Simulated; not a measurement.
Ideal-gas functions of `B1CBO1` at 500 K and 1 bar, from a frequency run at PBE0-D4/def2-TZVP.

Molar mass 53.67 g/mol, point group Cs (symmetry number 1), electronic degeneracy 1, moments of inertia 30.25, 44.36, 68.82 u Å². Harmonic wavenumbers (cm⁻¹, unscaled): 289, 572, 577, 794, 831, 908, 964, 967, 1005, 1042, 1117, 1118, 1325, 1398, 2651, 2665, 3080, 3186.

Use S(trans) = R[1.5 ln M + 2.5 ln T − 1.1517]; rotational temperatures θ = 24.2544 K / I; S(rot) = R[ln(√π/σ · √(T³/θAθBθC)) + 1.5]; for each mode x = 1.438777 ν̃/T, S = R[x/(eˣ − 1) − ln(1 − e⁻ˣ)] and H = RT x/(eˣ − 1); 1 cm⁻¹ = 0.0119627 kJ/mol; R = 8.31446 J/(mol·K).

By hand: the entropy, in J/(mol·K).

Translation 169.3. Rotation: θ = 0.8018, 0.5468, 0.3524 K, giving 102.5. Vibration, mode by mode: 10.08, 5.05, 4.99, 3.05, 2.80, 2.35, 2.07, 2.06, 1.89, 1.73, 1.46, 1.46, 0.90, 0.76, 0.03, 0.03, 0.01, 0.01, in all 40.7. Electronic 0.0. Sum 312.5 J/(mol·K).

By hand: H − E and G − E in kJ/mol, counted from the electronic energy.

Zero-point energy ½ × 24489 × 0.0119627 = 146.5; thermal vibration 13.6; translation, rotation and pV give 4 RT = 16.6. H − E = 176.7 kJ/mol, and G − E = 176.7 − 500 × 312.5/1000 = 20.4 kJ/mol.

Vibration gives 13 % of the entropy.

Wall-clock times of runs on this molecule (8 atoms): PBE0-D4/def2-TZVP relaxation, 21 s; PBE0-D4/def2-TZVP vibrational analysis, 45 s. They ran on 2 threads of Arm Neoverse V1. The hosts were shared, so the times are rough. The program was a development build.
